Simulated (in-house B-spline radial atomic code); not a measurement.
Radial electron density of At XVI (At15+), [Xe] 4f14 5d2. Method: Dirac-Hartree-Fock, average of configuration, Fermi nucleus of rms radius 5.53912 fm. Calculated with a B-spline radial code for spherical atoms.

Columns: r (bohr), 4πr²n(r) (electrons per bohr), bar.

```
0.000354    3.241 #
0.000433    4.421 #
0.000531    6.024 ##
0.000651    8.162 ##
0.000798    10.99 ###
0.000978     14.7 ####
  0.0012    19.55 #####
 0.00147     25.7 #######
  0.0018    33.42 #########
 0.00221    43.03 ############
 0.00271    54.45 ###############
 0.00332    67.51 ##################
 0.00407    81.84 ######################
 0.00498    96.33 ##########################
 0.00611    109.9 ##############################
 0.00749    120.4 #################################
 0.00918    126.1 ##################################
  0.0112    126.2 ##################################
  0.0138    121.1 #################################
  0.0169    114.6 ###############################
  0.0207    111.8 ###############################
  0.0254      118 ################################
  0.0311    133.7 #####################################
  0.0381    152.1 ##########################################
  0.0468    161.1 ############################################
  0.0573    152.8 ##########################################
  0.0702      135 #####################################
  0.0861    127.6 ###################################
   0.106    140.6 ######################################
   0.129    153.2 ##########################################
   0.159    138.7 ######################################
   0.194    105.3 #############################
   0.238    88.71 ########################
   0.292    99.57 ###########################
   0.358    102.9 ############################
   0.439    78.42 #####################
   0.538     47.4 #############
   0.659    30.15 ########
   0.808     21.7 ######
    0.99    12.97 ####
    1.21    5.226 #
    1.49    1.208 
    1.82   0.1658 
    2.24  0.01049 
    2.74 0.0003161 
    3.36 3.277e-06
```

On this grid the curve has 4 maxima, near 0.0112, 0.0468, 0.129, 0.358 bohr.

The 5d5/2 radial function P(r) = rR(r), positive near the nucleus, with its small component Q(r) (sign convention: Q ≈ (P' + κP/r)/2c):

```tsv
r (bohr)	P	Q
0.00611	0.001784	-0.0001841
0.00918	0.005413	-0.0005558
0.0138	0.01577	-0.00161
0.0207	0.04291	-0.004355
0.0311	0.1067	-0.01079
0.0468	0.2304	-0.02339
0.0702	0.395	-0.04126
0.106	0.4537	-0.05364
0.159	0.1436	-0.03986
0.238	-0.4696	0.00077
0.358	-0.6072	0.02857
0.538	0.2736	0.01382
0.808	1.165	-0.01164
1.21	0.914	-0.01358
1.82	0.2271	-0.003665
2.74	0.01227	-0.0002042
```

A run of the calculation behind this needed 2 s of wall time on one thread (processor not recorded).
